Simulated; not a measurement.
C12H8I, that is dibenziodolium with one electron more. Total charge 0; doublet. Geometry PBE-D4/def2-SVP; atoms count from 1.

```xyz
21

C    -1.590   -2.142   -2.369
C    -2.235   -0.942   -2.016
C    -1.655   -0.065   -1.090
C    -0.409   -0.372   -0.495
C     0.198   -1.575   -0.875
C    -0.350   -2.466   -1.789
I     2.213   -2.001    0.132
C     1.526    0.016    0.978
C     2.298    0.705    1.905
C     1.816    1.938    2.382
C     0.584    2.435    1.917
C    -0.170    1.715    0.982
C     0.296    0.473    0.489
H    -2.052   -2.826   -3.097
H    -3.205   -0.689   -2.469
H    -2.175    0.869   -0.826
H     0.172   -3.401   -2.052
H     3.260    0.299    2.256
H     2.402    2.510    3.117
H     0.208    3.399    2.291
H    -1.131    2.120    0.630
```

In the def2 sets I takes a core potential; there is no spin–orbit coupling.

Estimate the Mulliken populations from the PBE0/def2-SVP orbitals of the program.


```
atom  charge (e)  spin (α − β)
  C1       -0.02          0.02
  C2       -0.02         -0.02
  C3       -0.04          0.02
  C4        0.06         -0.02
  C5       -0.18          0.32
  C6       -0.03         -0.03
  I7        0.27          0.39
  C8       -0.18          0.32
  C9       -0.03         -0.03
 C10       -0.02          0.02
 C11       -0.02         -0.02
 C12       -0.04          0.02
 C13        0.06         -0.02
 H14        0.03          0.00
 H15        0.03          0.00
 H16        0.02          0.00
 H17        0.02          0.02
 H18        0.02          0.02
 H19        0.03          0.00
 H20        0.03          0.00
 H21        0.02          0.00
```
Mulliken values depend strongly on the basis.

Where does the spin sit?

Summed by element: C 0.56, I 0.39, H 0.05, of 1 unpaired in all. Largest on single atoms: I7 0.39, C8 0.32, C5 0.32.

And the Mayer bond orders between heavy atoms (over 0.3)?

C1–C2 1.38 (1.41 Å); C1–C6 1.40 (1.41 Å); C2–C3 1.42 (1.40 Å); C3–C4 1.37 (1.41 Å); C4–C5 1.39 (1.40 Å); C4–C13 1.06 (1.48 Å); C5–C6 1.46 (1.39 Å); C5–I7 0.70 (2.29 Å); I7–C8 0.70 (2.29 Å); C8–C9 1.46 (1.39 Å); C8–C13 1.39 (1.40 Å); C9–C10 1.40 (1.41 Å); C10–C11 1.38 (1.41 Å); C11–C12 1.42 (1.40 Å); C12–C13 1.37 (1.41 Å).
